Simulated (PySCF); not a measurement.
C₃H₇O₂, SMILES CC(C[O])O (connectivity only; charge and spin as stated), charge -1, multiplicity 1. Atoms are numbered in the order given.

```xyz
12

C      1.5078     0.1921     0.0853
C      0.0393     0.5159    -0.1412
O     -0.4292     1.5475     0.7731
C     -0.8259    -0.7767     0.0047
O     -0.5117    -1.7245    -0.8886
H      2.1893     1.0311    -0.1800
H      1.6669    -0.0856     1.1498
H      1.7363    -0.6913    -0.5458
H     -0.1016     0.8717    -1.1898
H      0.3077     2.1652     0.9140
H     -0.6915    -1.0714     1.1113
H     -1.9072    -0.3919    -0.0285
```
Charge -1, spin multiplicity 1.

Geometry optimised at PBE-D3(BJ)/def2-SVPD. The multiplicity is an assumed one; no other spin state was optimised. The isomer is the one that the SMILES or the coordinates give; other isomers of the formula were not compared. One conformer was computed; it need not be the lowest.

Method: ωB97X/def2-SVPD (PySCF).

Mulliken values depend strongly on the basis, most of all with diffuse functions as here. ESP charges are fitted to the potential on shells at 1.4 to 2.0 van der Waals radii. Atomic charges (e):

```
atom  meta-Löwdin    IAO  ESP fit  Mulliken
----  -----------  -----  -------  --------
C1          -0.31  -0.41    -0.70      0.52
C2           0.13   0.09     0.53     -0.46
O3          -0.57  -0.60    -0.85     -0.41
C4           0.08   0.05     0.45      0.35
O5          -0.88  -0.92    -1.02     -0.84
H6           0.05   0.08     0.10     -0.11
H7           0.07   0.11     0.15      0.00
H8           0.12   0.16     0.20      0.05
H9           0.05   0.09    -0.05     -0.17
H10          0.29   0.33     0.42      0.16
H11         -0.03   0.00    -0.12     -0.02
H12         -0.02   0.02    -0.11     -0.09
```
